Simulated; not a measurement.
Reactions of CH7FNPSi (`C[SiH](F)PN`).

Gas-phase electronic energies from the program, PBE0-D4/def2-TZVP geometries. CBS: MP2 limit from def2 TZ/QZ plus the TZ coupled-cluster correction, frozen cores. This one scheme is used for every species. Functionals use def2-TZVPP. def2 core potentials past Kr. For Se, Te outer-core shells are correlated without core-valence functions, which leaves a few kJ/mol of doubt a bond. Scalar relativity is left out up to krypton. Each species was taken in one conformer, which may not be the lowest.

| reaction | B2PLYP (kJ/mol) | PBE-D4 (kJ/mol) | CCSD(T)/CBS(def2) (kJ/mol) |
| --- | --- | --- | --- |
| `C[SiH](F)PN` + BH₃ → `BP[SiH](C)F` + NH₃ | -85 | -100 | -89 |
| `C[SiH](F)PN` + `FCS[SiH3]` → `NPS[SiH3]` + `C[SiH](F)CF` | -55 | -49 | -55 |
| `C[SiH](F)PN` + `F[CH2][Zn][F]` → `N[PH][Zn][F]` + `C[SiH](F)CF` | -38 | -33 | -37 |
| `C[SiH](F)PN` + H₂ → `C[SiH](F)P` + NH₃ | -57 | -52 | -57 |
| `C[SiH](F)PN` → `C[Si](N)(F)P` | -108 | -104 | -111 |
| `C[SiH](F)PN` + `[SiH3]S` → `NPS[SiH3]` + `C[SiH2]F` | -26 | -23 | -25 |
| `C[SiH](F)PN` + `[F][ZnH]` → `N[PH][Zn][F]` + `C[SiH2]F` | -17 | -11 | -15 |
| `C[SiH](F)PN` + `[AlH3]` → `N[PH][AlH2]` + `C[SiH2]F` | -21 | -17 | -19 |
| `C[SiH](F)PN` + H₂Te → `NP[TeH]` + `C[SiH2]F` | -36 | -32 | -34 |
| `C[SiH](F)PN` + `[AlH2][SeH]` → `C[SiH](F)[SeH]` + `N[PH][AlH2]` | 44 | 42 | 44 |

Largest T1 diagnostic: 0.018, for `[F][ZnH]`.

Wall-clock times of runs on species here (2 to 12 atoms): PBE-D4/def2-TZVPP single point (21 runs), 0.1 to 4 s each; PBE0-D4/def2-TZVP vibrational analysis (18 runs), 0.15 s to 2.9 min each. They ran on 2 to 4 threads of various AMD EPYC, Arm Neoverse and Intel Xeon processors (where recorded). Some hosts were shared, so the times are rough. The program was a development build.
